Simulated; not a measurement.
Correlation energies from several functionals, in hartree. Species: Ac2+ [Rn] 7s1; Bi4+ [Xe] 4f14 5d10 6s1; Tb4+ [Xe] 4f7; B3+ [He]. All-electron calculation, non-relativistic Kohn-Sham, PBE, spin-polarised, spherical densities, point nucleus. Program: a radial shooting solver on a logarithmic mesh with Libxc functionals. Every spin shell is full or empty, so the densities are truly spherical. Functionals are evaluated on that one density, not self-consistently.

functional     Ac2+     Bi4+     Tb4+        B3+
PW92        -9.2125  -8.4690  -6.2281   -0.16252
Wigner      -4.6895  -4.2921  -3.2331   -0.10593
Chachiyo    -9.1163  -8.3800  -6.1462   -0.15938
LYP         -4.7573  -4.3760  -3.2438  -0.049926
PW91        -5.8345  -5.3470  -3.8258  -0.055216
AM05        -8.6955  -7.9916  -5.8395   -0.14164
OP (B88)    -4.6687  -4.3045  -3.1736  -0.069175
TPSS        -5.4339  -4.9777  -3.5471  -0.047363
Tao-Mo      -5.3214  -4.8735  -3.4516  -0.032182

Timing: 4 timed runs behind this needed 0.05 to 0.22 s of wall time each, on one thread (processor not recorded).
